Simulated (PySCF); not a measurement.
## Steps of a relaxation of Hf2O2(CH3)4

Hf2O2(CH3)4 (singlet). PySCF 2.14.0, RKS PBE0, Hf def2-SVP with ECP60, O def2-SVP, C def2-SVP, H def2-SVP; non-relativistic Hamiltonian with scalar-relativistic core potentials where named; density fitting; no spin-orbit coupling. Origin of the start: displaced along the imaginary mode. Columns: position (Å) and force (eV/Å). Energies are counted from the last step; some of the 4 steps are shown. Forces carry noise of the integration grid, about 0.01 to 0.03 eV/Å.

Run from Python with OMP_NUM_THREADS=4. Where DIIS fails, smearing, a level shift and second-order steps follow.
It took 83 s on 4 threads of Arm Neoverse V1, on a shared host, from the converged density of the start.

```xyz
20
step 0  E = 0.075 eV
Hf    0.0000    0.0000    1.4839     0.00    0.00   -0.02
Hf    0.0000    0.0000   -1.4847     0.00    0.00    0.02
O     1.2942    0.0066    0.0006    -0.01    0.00    0.00
O    -1.2942   -0.0066    0.0006     0.01    0.00    0.00
C    -0.0087    1.8742    2.7117     0.00    0.00    0.00
H    -0.0107    2.8018    2.1126     0.00    0.00    0.00
H    -0.8960    1.9206    3.3722     0.00    0.00    0.00
H     0.8766    1.9262    3.3746     0.00    0.00    0.00
C     0.0087   -1.8742    2.7117     0.00    0.00    0.00
H     0.0107   -2.8018    2.1126     0.00    0.00    0.00
H     0.8960   -1.9206    3.3722     0.00    0.00    0.00
H    -0.8766   -1.9262    3.3746     0.00    0.00    0.00
C    -0.0021    1.8765   -2.7081     0.01    0.62   -0.37
H    -0.2481    1.6369   -3.7893     0.18    0.25    0.77
H    -0.7598    2.6373   -2.3466     0.60   -0.53   -0.34
H     1.0111    2.3859   -2.6982    -0.80   -0.33   -0.06
C     0.0021   -1.8765   -2.7081    -0.01   -0.62   -0.37
H     0.2481   -1.6369   -3.7893    -0.18   -0.25    0.77
H     0.7598   -2.6373   -2.3466    -0.60    0.53   -0.34
H    -1.0111   -2.3859   -2.6982     0.80    0.33   -0.06
```

```xyz
20
step 1  E = 0.000 eV
Hf    0.0000    0.0000    1.4846     0.00    0.00    0.00
Hf    0.0000    0.0000   -1.4831     0.00    0.00   -0.01
O     1.2943    0.0066    0.0017    -0.01    0.00   -0.01
O    -1.2943   -0.0066    0.0017     0.01    0.00   -0.01
C    -0.0088    1.8744    2.7123     0.00    0.00    0.00
H    -0.0109    2.8022    2.1134     0.00    0.00    0.00
H    -0.8962    1.9205    3.3727     0.00    0.00    0.00
H     0.8765    1.9262    3.3752     0.00    0.00    0.00
C     0.0088   -1.8744    2.7123     0.00    0.00    0.00
H     0.0109   -2.8022    2.1134     0.00    0.00    0.00
H     0.8962   -1.9205    3.3727     0.00    0.00    0.00
H    -0.8765   -1.9262    3.3752     0.00    0.00    0.00
C    -0.0022    1.8781   -2.7080     0.00    0.00   -0.01
H    -0.2424    1.6562   -3.7667     0.00    0.00    0.02
H    -0.7357    2.6295   -2.3641    -0.01   -0.01    0.00
H     0.9812    2.3843   -2.7082     0.01   -0.01    0.00
C     0.0022   -1.8781   -2.7080     0.00    0.00   -0.01
H     0.2424   -1.6562   -3.7667     0.00    0.00    0.02
H     0.7357   -2.6295   -2.3641     0.01    0.01    0.00
H    -0.9812   -2.3843   -2.7082    -0.01    0.01    0.00
```

```xyz
20
step 2  E = 0.000 eV
Hf    0.0000    0.0000    1.4844     0.00    0.00    0.00
Hf    0.0000    0.0000   -1.4832     0.00    0.00   -0.02
O     1.2941    0.0066    0.0014     0.00    0.00    0.00
O    -1.2941   -0.0066    0.0014     0.00    0.00    0.00
C    -0.0090    1.8745    2.7120     0.00    0.00    0.00
H    -0.0112    2.8024    2.1134     0.00    0.00    0.00
H    -0.8964    1.9203    3.3725     0.00    0.00    0.00
H     0.8763    1.9262    3.3750     0.00    0.00    0.00
C     0.0090   -1.8745    2.7120     0.00    0.00    0.00
H     0.0112   -2.8024    2.1134     0.00    0.00    0.00
H     0.8964   -1.9203    3.3725     0.00    0.00    0.00
H    -0.8763   -1.9262    3.3750     0.00    0.00    0.00
C    -0.0018    1.8779   -2.7076     0.00    0.00    0.00
H    -0.2452    1.6556   -3.7651     0.00   -0.01    0.00
H    -0.7361    2.6284   -2.3634     0.01    0.00    0.01
H     0.9831    2.3814   -2.7097     0.00    0.00    0.00
C     0.0018   -1.8779   -2.7076     0.00    0.00    0.00
H     0.2452   -1.6556   -3.7651     0.00    0.01    0.00
H     0.7361   -2.6284   -2.3634    -0.01    0.00    0.01
H    -0.9831   -2.3814   -2.7097     0.00    0.00    0.00
```

Task: Where does the relaxation end?

Result: It converges at step 3 in C2:
```xyz
20
step 3  E = 0
Hf    0.0000    0.0000    1.4841
Hf    0.0000    0.0000   -1.4835
O     1.2940    0.0066    0.0010
O    -1.2940   -0.0066    0.0010
C    -0.0093    1.8746    2.7116
H    -0.0117    2.8028    2.1134
H    -0.8968    1.9199    3.3721
H     0.8759    1.9262    3.3746
C     0.0093   -1.8746    2.7116
H     0.0117   -2.8028    2.1134
H     0.8968   -1.9199    3.3721
H    -0.8759   -1.9262    3.3746
C    -0.0019    1.8772   -2.7075
H    -0.2486    1.6540   -3.7639
H    -0.7343    2.6284   -2.3607
H     0.9841    2.3783   -2.7118
C     0.0019   -1.8772   -2.7075
H     0.2486   -1.6540   -3.7639
H     0.7343   -2.6284   -2.3607
H    -0.9841   -2.3783   -2.7118
```

Task: How did the contacts change?

Result: 
| contact | start (Å) | end (Å) |
| --- | --- | --- |
| Hf1–O3 (O) | 1.969 | 1.968 |
| Hf1–O4 (O) | 1.969 | 1.968 |
| Hf1–C5 (CH3) | 2.241 | 2.241 |
| Hf1–C9 (CH3) | 2.241 | 2.241 |
| Hf2–C13 (CH3) | 2.240 | 2.241 |
| Hf2–C17 (CH3) | 2.240 | 2.241 |


No frequency check is given that shows the relaxed geometry to be a minimum, and it was reached by following one of several unstable modes of a saddle point.
